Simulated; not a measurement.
## Molecular dynamics of C₂H₉FOSi

input.yaml

```yaml
crystal:
  periodic: [false, false, false]
  atoms:
    - { symbol: Si, position_ang: [-0.9196, -0.1864, 0.5133] }
    - { symbol: C, position_ang: [0.8811, 0.9642, 0.9201] }
    - { symbol: O, position_ang: [-0.2923, -1.262, -0.5457] }
    - { symbol: C, position_ang: [0.1967, -1.136, -1.8444] }
    - { symbol: H, position_ang: [-1.7826, 0.6868, -0.2672] }
    - { symbol: H, position_ang: [-1.1782, -1.2086, 1.4987] }
    - { symbol: H, position_ang: [-0.2819, 1.1792, 1.6589] }
    - { symbol: F, position_ang: [-1.4265, 1.0451, 2.011] }
    - { symbol: H, position_ang: [1.2012, 1.7464, 1.6206] }
    - { symbol: H, position_ang: [1.052, 1.3732, -0.0707] }
    - { symbol: H, position_ang: [1.5565, 0.1319, 1.0828] }
    - { symbol: H, position_ang: [-0.0293, -2.0536, -2.3932] }
    - { symbol: H, position_ang: [1.2823, -0.9932, -1.8215] }
    - { symbol: H, position_ang: [-0.2594, -0.2869, -2.3627] }
magnetization:
  spin_polarized: true
basis:
  gaussian: { orbitals: "6-31G" }
hamiltonian:
  xc: blyp
md:
  timestep: 0.5
  n_steps: 149
  ensemble: nve
  temperature: 100.0
  initial_velocities: maxwell_boltzmann
  seed: 728459
```

Command:

```bash
$ dft run input.yaml --threads 1 --pin off --max-ram 2048MiB --backend cpu --events-out ev --progress --plain --runs-dir out
```

It starts from a rough guess of a transition structure, not a stationary point.

Output, in part (one step line in 3, the closing report, with atoms numbered from 0):

```
md step     0: t =     0.00 fs  T =   100.0 K  F+E_penalty+E_count = -14855.38707361 eV  E_kin = 0.155112 eV  conserved = -14855.23196161 eV  (28 SCF iters)
md step     3: t =     1.50 fs  T =   121.9 K  F+E_penalty+E_count = -14855.42133590 eV  E_kin = 0.189152 eV  conserved = -14855.23218438 eV  (26 SCF iters)
md step     6: t =     3.00 fs  T =   141.3 K  F+E_penalty+E_count = -14855.45123473 eV  E_kin = 0.219154 eV  conserved = -14855.23208059 eV  (25 SCF iters)
md step     9: t =     4.50 fs  T =   163.9 K  F+E_penalty+E_count = -14855.48612073 eV  E_kin = 0.254195 eV  conserved = -14855.23192621 eV  (24 SCF iters)
md step    12: t =     6.00 fs  T =   199.6 K  F+E_penalty+E_count = -14855.54157708 eV  E_kin = 0.309539 eV  conserved = -14855.23203788 eV  (30 SCF iters)
md step    15: t =     7.50 fs  T =   241.2 K  F+E_penalty+E_count = -14855.60617852 eV  E_kin = 0.374134 eV  conserved = -14855.23204403 eV  (29 SCF iters)
md step    18: t =     9.00 fs  T =   289.6 K  F+E_penalty+E_count = -14855.68118015 eV  E_kin = 0.449252 eV  conserved = -14855.23192801 eV  (29 SCF iters)
md step    21: t =    10.50 fs  T =   348.9 K  F+E_penalty+E_count = -14855.77351024 eV  E_kin = 0.541150 eV  conserved = -14855.23236051 eV  (29 SCF iters)
md step    24: t =    12.00 fs  T =   388.1 K  F+E_penalty+E_count = -14855.83445868 eV  E_kin = 0.601942 eV  conserved = -14855.23251703 eV  (29 SCF iters)
md step    27: t =    13.50 fs  T =   394.8 K  F+E_penalty+E_count = -14855.84458741 eV  E_kin = 0.612414 eV  conserved = -14855.23217370 eV  (29 SCF iters)
md step    30: t =    15.00 fs  T =   397.9 K  F+E_penalty+E_count = -14855.84903992 eV  E_kin = 0.617211 eV  conserved = -14855.23182910 eV  (30 SCF iters)
md step    33: t =    16.50 fs  T =   425.6 K  F+E_penalty+E_count = -14855.89212365 eV  E_kin = 0.660142 eV  conserved = -14855.23198178 eV  (30 SCF iters)
md step    36: t =    18.00 fs  T =   465.9 K  F+E_penalty+E_count = -14855.95505860 eV  E_kin = 0.722693 eV  conserved = -14855.23236541 eV  (30 SCF iters)
md step    39: t =    19.50 fs  T =   490.3 K  F+E_penalty+E_count = -14855.99271962 eV  E_kin = 0.760459 eV  conserved = -14855.23226046 eV  (30 SCF iters)
md step    42: t =    21.00 fs  T =   503.4 K  F+E_penalty+E_count = -14856.01290335 eV  E_kin = 0.780822 eV  conserved = -14855.23208095 eV  (30 SCF iters)
md step    45: t =    22.50 fs  T =   521.2 K  F+E_penalty+E_count = -14856.04047348 eV  E_kin = 0.808506 eV  conserved = -14855.23196749 eV  (31 SCF iters)
md step    48: t =    24.00 fs  T =   553.7 K  F+E_penalty+E_count = -14856.09086956 eV  E_kin = 0.858879 eV  conserved = -14855.23199096 eV  (31 SCF iters)
md step    51: t =    25.50 fs  T =   600.7 K  F+E_penalty+E_count = -14856.16373356 eV  E_kin = 0.931707 eV  conserved = -14855.23202681 eV  (31 SCF iters)
md step    54: t =    27.00 fs  T =   660.5 K  F+E_penalty+E_count = -14856.25654417 eV  E_kin = 1.024487 eV  conserved = -14855.23205734 eV  (31 SCF iters)
md step    57: t =    28.50 fs  T =   726.8 K  F+E_penalty+E_count = -14856.35971189 eV  E_kin = 1.127316 eV  conserved = -14855.23239601 eV  (30 SCF iters)
md step    60: t =    30.00 fs  T =   777.6 K  F+E_penalty+E_count = -14856.43839580 eV  E_kin = 1.206161 eV  conserved = -14855.23223440 eV  (30 SCF iters)
md step    63: t =    31.50 fs  T =   824.5 K  F+E_penalty+E_count = -14856.51084098 eV  E_kin = 1.278870 eV  conserved = -14855.23197140 eV  (31 SCF iters)
md step    66: t =    33.00 fs  T =   887.4 K  F+E_penalty+E_count = -14856.60853102 eV  E_kin = 1.376425 eV  conserved = -14855.23210569 eV  (32 SCF iters)
md step    69: t =    34.50 fs  T =   955.5 K  F+E_penalty+E_count = -14856.71438978 eV  E_kin = 1.482036 eV  conserved = -14855.23235377 eV  (32 SCF iters)
md step    72: t =    36.00 fs  T =  1007.8 K  F+E_penalty+E_count = -14856.79553871 eV  E_kin = 1.563240 eV  conserved = -14855.23229883 eV  (32 SCF iters)
md step    75: t =    37.50 fs  T =  1049.8 K  F+E_penalty+E_count = -14856.86031706 eV  E_kin = 1.628380 eV  conserved = -14855.23193683 eV  (32 SCF iters)
md step    78: t =    39.00 fs  T =  1105.9 K  F+E_penalty+E_count = -14856.94739666 eV  E_kin = 1.715325 eV  conserved = -14855.23207177 eV  (33 SCF iters)
md step    81: t =    40.50 fs  T =  1169.1 K  F+E_penalty+E_count = -14857.04558989 eV  E_kin = 1.813480 eV  conserved = -14855.23211037 eV  (31 SCF iters)
md step    84: t =    42.00 fs  T =  1235.8 K  F+E_penalty+E_count = -14857.14887640 eV  E_kin = 1.916915 eV  conserved = -14855.23196111 eV  (31 SCF iters)
md step    87: t =    43.50 fs  T =  1315.3 K  F+E_penalty+E_count = -14857.27233522 eV  E_kin = 2.040260 eV  conserved = -14855.23207558 eV  (30 SCF iters)
md step    90: t =    45.00 fs  T =  1400.4 K  F+E_penalty+E_count = -14857.40433665 eV  E_kin = 2.172122 eV  conserved = -14855.23221453 eV  (32 SCF iters)
md step    93: t =    46.50 fs  T =  1480.2 K  F+E_penalty+E_count = -14857.52815166 eV  E_kin = 2.295988 eV  conserved = -14855.23216394 eV  (32 SCF iters)
md step    96: t =    48.00 fs  T =  1560.3 K  F+E_penalty+E_count = -14857.65222269 eV  E_kin = 2.420258 eV  conserved = -14855.23196453 eV  (32 SCF iters)
md step    99: t =    49.50 fs  T =  1652.5 K  F+E_penalty+E_count = -14857.79551777 eV  E_kin = 2.563287 eV  conserved = -14855.23223066 eV  (31 SCF iters)
md step   102: t =    51.00 fs  T =  1738.2 K  F+E_penalty+E_count = -14857.92852309 eV  E_kin = 2.696080 eV  conserved = -14855.23244299 eV  (31 SCF iters)
md step   105: t =    52.50 fs  T =  1802.4 K  F+E_penalty+E_count = -14858.02794278 eV  E_kin = 2.795684 eV  conserved = -14855.23225927 eV  (30 SCF iters)
md step   108: t =    54.00 fs  T =  1857.1 K  F+E_penalty+E_count = -14858.11288314 eV  E_kin = 2.880577 eV  conserved = -14855.23230616 eV  (30 SCF iters)
md step   111: t =    55.50 fs  T =  1900.2 K  F+E_penalty+E_count = -14858.17995759 eV  E_kin = 2.947504 eV  conserved = -14855.23245342 eV  (30 SCF iters)
md step   114: t =    57.00 fs  T =  1921.9 K  F+E_penalty+E_count = -14858.21343294 eV  E_kin = 2.981077 eV  conserved = -14855.23235581 eV  (30 SCF iters)
md step   117: t =    58.50 fs  T =  1931.2 K  F+E_penalty+E_count = -14858.22770736 eV  E_kin = 2.995557 eV  conserved = -14855.23214998 eV  (30 SCF iters)
md step   120: t =    60.00 fs  T =  1942.9 K  F+E_penalty+E_count = -14858.24599774 eV  E_kin = 3.013657 eV  conserved = -14855.23234072 eV  (29 SCF iters)
md step   123: t =    61.50 fs  T =  1944.2 K  F+E_penalty+E_count = -14858.24804651 eV  E_kin = 3.015622 eV  conserved = -14855.23242491 eV  (28 SCF iters)
md step   126: t =    63.00 fs  T =  1929.9 K  F+E_penalty+E_count = -14858.22567804 eV  E_kin = 2.993577 eV  conserved = -14855.23210077 eV  (30 SCF iters)
md step   129: t =    64.50 fs  T =  1924.6 K  F+E_penalty+E_count = -14858.21729247 eV  E_kin = 2.985272 eV  conserved = -14855.23202047 eV  (29 SCF iters)
md step   132: t =    66.00 fs  T =  1934.8 K  F+E_penalty+E_count = -14858.23347696 eV  E_kin = 3.001122 eV  conserved = -14855.23235451 eV  (27 SCF iters)
md step   135: t =    67.50 fs  T =  1936.1 K  F+E_penalty+E_count = -14858.23559656 eV  E_kin = 3.003116 eV  conserved = -14855.23248022 eV  (29 SCF iters)
md step   138: t =    69.00 fs  T =  1919.8 K  F+E_penalty+E_count = -14858.20998082 eV  E_kin = 2.977792 eV  conserved = -14855.23218902 eV  (30 SCF iters)
md step   141: t =    70.50 fs  T =  1904.2 K  F+E_penalty+E_count = -14858.18590459 eV  E_kin = 2.953590 eV  conserved = -14855.23231463 eV  (29 SCF iters)
md step   144: t =    72.00 fs  T =  1881.5 K  F+E_penalty+E_count = -14858.15088515 eV  E_kin = 2.918433 eV  conserved = -14855.23245172 eV  (30 SCF iters)
md step   147: t =    73.50 fs  T =  1844.6 K  F+E_penalty+E_count = -14858.09327999 eV  E_kin = 2.861169 eV  conserved = -14855.23211104 eV  (30 SCF iters)
md step   149: t =    74.50 fs  T =  1824.4 K  F+E_penalty+E_count = -14858.06198804 eV  E_kin = 2.829930 eV  conserved = -14855.23205838 eV  (29 SCF iters)
Total energy: -14858.06235835 eV, -546.0237205131 hartree
Atom 0 at    -1.870434    -0.546373     0.402834 Å, force     1.364401     1.259935     0.117705 eV/Å
Atom 1 at     2.512823     1.568285     0.877846 Å, force     0.787916     0.007865     1.243391 eV/Å
Atom 2 at    -0.210353    -0.874433    -0.078572 Å, force    -1.342349    -0.322340     1.347647 eV/Å
Atom 3 at     0.134058    -0.846401    -1.427705 Å, force     0.151063     0.054172    -2.781625 eV/Å
Atom 4 at    -2.690846     0.083843    -0.789310 Å, force     0.459291    -0.382474     0.755075 eV/Å
Atom 5 at    -2.477636    -1.689292     1.112216 Å, force    -0.375183    -0.323289     0.214867 eV/Å
Atom 6 at     2.739355     2.082339     1.871720 Å, force    -0.342409    -0.370359    -1.090266 eV/Å
Atom 7 at    -1.295981     0.606008     1.571579 Å, force    -1.104557    -0.028193    -0.034860 eV/Å
Atom 8 at     3.416814     1.607486     0.238203 Å, force    -0.274568    -0.018011     0.088438 eV/Å
Atom 9 at     1.648786     1.990680     0.389227 Å, force    -0.400923     0.690547    -0.297430 eV/Å
Atom 10 at     2.224639     0.534155     1.093734 Å, force     0.214080    -0.309623     0.059133 eV/Å
Atom 11 at     0.164629    -1.863955    -1.852525 Å, force    -0.066196    -0.147342    -0.183470 eV/Å
Atom 12 at     1.134023    -0.436705    -1.546870 Å, force     0.459228     0.294158     0.046852 eV/Å
Atom 13 at    -0.564226    -0.228236    -2.086810 Å, force     0.470207    -0.405045     0.514544 eV/Å
Dipole moment:    -0.463895    -0.301315    -0.522996 e Å
```

All steps were run. The conserved energy stayed within 0.042 meV per atom of its start (net change -0.0069 meV per atom), so the integration is sound. The kinetic energy rose, since the run started high on the potential surface and went downhill. It ends in pieces (CH4 + CH5FOSi), so much of that is their flight and rotation, not heat. A run of 0.074 ps of so small a system gives no equilibrium averages. The orbitals were unrestricted but ended closed-shell. Limits of this set-up: no polarisation functions.

The planned step would form Si1–F8, C2–H7 and break Si1–C2, H7–F8. These pairs go: Si1–F8 2.00 → 1.74 Å, C2–H7 1.39 → 1.14 Å, Si1–C2 2.18 → 4.89 Å, H7–F8 1.21 → 4.31 Å. In the last frame they stand as after the step (other bonds may differ from the relaxed reactants and products). It ends as CH4 + CH5FOSi. Pairs count as bonded within 1.25 times the sum of covalent radii (0.12 Å more for H–H).

Last frame:

```xyz
14
Properties=species:S:1:pos:R:3
Si -1.870 -0.546 0.403
C 2.513 1.568 0.878
O -0.210 -0.874 -0.079
C 0.134 -0.846 -1.428
H -2.691 0.084 -0.789
H -2.478 -1.689 1.112
H 2.739 2.082 1.872
F -1.296 0.606 1.572
H 3.417 1.607 0.238
H 1.649 1.991 0.389
H 2.225 0.534 1.094
H 0.165 -1.864 -1.853
H 1.134 -0.437 -1.547
H -0.564 -0.228 -2.087
```

Time of the run: 13 min on 1 thread of Arm Neoverse V2 (shared host), peak memory 0.15 GiB.
